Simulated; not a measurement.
Mc I, configuration [Rn] 5f14 6d10 7s2 7p2.5 6f0.5 (fractional occupations, a model configuration). All-electron calculation, scalar-relativistic Kohn-Sham, SCAN, spin-polarised, spherical densities, finite nucleus; open shells are filled with parallel spins first (spin-orbit coupling, left out, can overturn this in heavy ions); meta-GGA in the generalised Kohn-Sham scheme; Fermi nuclear charge, rms radius 6.1 fm (estimated from 0.836 A^(1/3) + 0.57 fm). Program: a radial shooting solver on a logarithmic mesh with Libxc functionals.

Local quantities along the radius. ELF = 1/(1 + alpha^2) is the electron localisation function; alpha = (tau - tau_W)/tau_unif compares the Pauli kinetic energy density with that of the uniform gas (summed over spins). tau is taken from the large components.

r (bohr),ELF,alpha
0.001141,1.000,0.01995
0.001393,0.999,0.02473
0.001688,0.999,0.03109
0.002045,0.998,0.04012
0.002478,0.997,0.05336
0.003003,0.995,0.07353
0.003638,0.989,0.1055
0.004409,0.976,0.1580
0.005342,0.942,0.2474
0.006472,0.861,0.4014
0.007842,0.699,0.6562
0.009579,0.484,1.033
0.01161,0.352,1.357
0.01406,0.345,1.378
0.01704,0.457,1.090
0.02065,0.625,0.7745
0.02502,0.737,0.5969
0.03031,0.751,0.5750
0.03673,0.649,0.7349
0.0445,0.447,1.112
0.05392,0.347,1.371
0.06534,0.461,1.081
0.0798,0.654,0.7278
0.09669,0.683,0.6817
0.1172,0.505,0.9891
0.142,0.342,1.388
0.172,0.481,1.038
0.2084,0.682,0.6827
0.2525,0.658,0.7207
0.306,0.394,1.241
0.3708,0.320,1.458
0.4492,0.577,0.8561
0.5487,0.645,0.7422
0.6648,0.514,0.9727
0.8056,0.430,1.152
0.9761,0.494,1.013
1.183,0.572,0.8657
1.433,0.551,0.9029
1.736,0.488,1.025
2.104,0.456,1.093
2.549,0.481,1.040
3.089,0.579,0.8520
3.743,0.568,0.8716
4.571,0.419,1.177
5.539,0.199,2.006
6.711,0.035,5.215
8.132,0.000,55.46
9.853,0.000,350.7
11.94,0.000,89.35
14.47,0.001,40.04
17.53,0.002,21.26
21.24,0.007,12.36
25.73,0.012,9.188
31.43,0.013,8.881
38.08,0.005,14.04
46.14,0.001,42.79

On this mesh the ELF has minima near r = 0.014, 0.054, 0.14, 0.37, 0.81, 2.1 bohr, which separate the shells, and maxima near 0.030 (0.75), 0.097 (0.68), 0.21 (0.68), 0.55 (0.64), 1.2 (0.57), 3.1 (0.58).

The run behind this took 0.78 s on one thread of Arm Neoverse N1. The host was shared with other jobs.
